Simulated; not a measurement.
All-electron atom: O2+ in 2s2 2p4 (not the ground configuration).

Method: non-relativistic Kohn-Sham, revPBE, spin-polarised, spherical densities, point nucleus; open shells are filled with parallel spins first; computed with a radial shooting solver on a logarithmic mesh with Libxc functionals.

Energy parts (eV):
total: -853.182
kinetic: 848.438
electron-nucleus: -2101.188
Hartree: 526.980
exchange-correlation: -127.413

Orbitals (lengths in bohr, moments of r in powers of bohr; r(90%) holds 90 % of the orbital's charge):
| orbital | occ. | eigenvalue (eV) | <r^2> | r(90%) |
|---|---|---|---|---|
| 1s up | 0 | -673.6223 | 0.04738 | 0.335 |
| 1s down | 0 | -667.7950 | 0.04690 | 0.333 |
| 2s up | 1 | -70.0445 | 0.9850 | 1.43 |
| 2s down | 1 | -66.1405 | 1.024 | 1.46 |
| 2p up | 3 | -58.1133 | 0.8135 | 1.34 |
| 2p down | 1 | -52.6596 | 0.8881 | 1.41 |

The highest occupied level is 2p down at -52.660 eV. The configuration is held as typed, so some empty levels lie below it. Summed over all electrons, <r^2> = 5.337 bohr^2, which gives a Langevin (diamagnetic) susceptibility term of -4.23 x 10^-6 cm^3/mol.

Time and hardware: the run behind this took 0.1 s on one thread (processor not recorded).
